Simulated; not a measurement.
Trial structure: CH7FSi2 (intended: SMILES FC[SiH2][SiH3]), positions of F1 and C2 exchanged.

```xyz
11

F     -1.5457    -0.2920     0.5717
C     -1.6164    -1.5633     0.0354
Si    -0.2984     0.7188    -0.3808
Si     1.7147    -0.2338    -0.2149
H     -1.2354    -0.3554     1.6349
H     -2.5411     0.1930     0.5051
H     -0.2422     2.0778     0.1773
H     -0.6960     0.7835    -1.7948
H      1.6564    -1.5938    -0.7709
H      2.1069    -0.2987     1.2006
H      2.6971     0.5639    -0.9635
```
Charge 0, spin multiplicity 1.

Problem. Where does a relaxation with B3LYP (VWN5)/def2-TZVP, restricted take it?

Solution. After 80 energy evaluations the energy has fallen by 403.4 kcal/mol and it ends as a complex of CH6Si2 + FH (closest contact C2···H6 2.1 Å), SMILES F.[SiH2]=C[SiH3]. Against the start: No longer counted as bonds: F1–C2 (1.38 → 3.05 Å), F1–Si3 (1.87 → 3.47 Å), Si3–Si4 (2.23 → 3.17 Å). Newly counted as bonds: F1–H6 (1.11 → 0.94 Å), C2–Si3 (2.67 → 1.71 Å), C2–Si4 (3.60 → 1.86 Å), C2–H5 (2.04 → 1.09 Å). The end point (C1): minimum of the loosely bound pieces.

Final geometry:
```xyz
11

F     -2.5941    -0.9517     0.0147
C      0.1379     0.2760     0.6037
Si    -0.3559     1.6820    -0.2356
Si     1.2340    -1.0541    -0.0830
H     -0.0917     0.2329     1.6666
H     -1.7466    -0.5643     0.1540
H     -1.1438     2.7636     0.3835
H     -0.0733     1.8774    -1.6675
H      0.6187    -2.3956     0.0631
H      2.5396    -1.0750     0.6236
H      1.4752    -0.7913    -1.5229
```

Another start of this set ends 74.5 kcal/mol lower at this level (F[SiH2]C[SiH3]; C1). On the way the run lingered on a plateau 4.91 kcal/mol above its end. Distances between the pieces and their soft modes are only loosely converged. Bonds are judged by distance (1.2 times the sum of covalent radii, 1.32 for bridging hydrogen, 1.5 where pieces are held stiffly; atoms across a flat four-ring of two O, N, S or halogen bridges, and doubly bridged s-block atoms, are not joined).
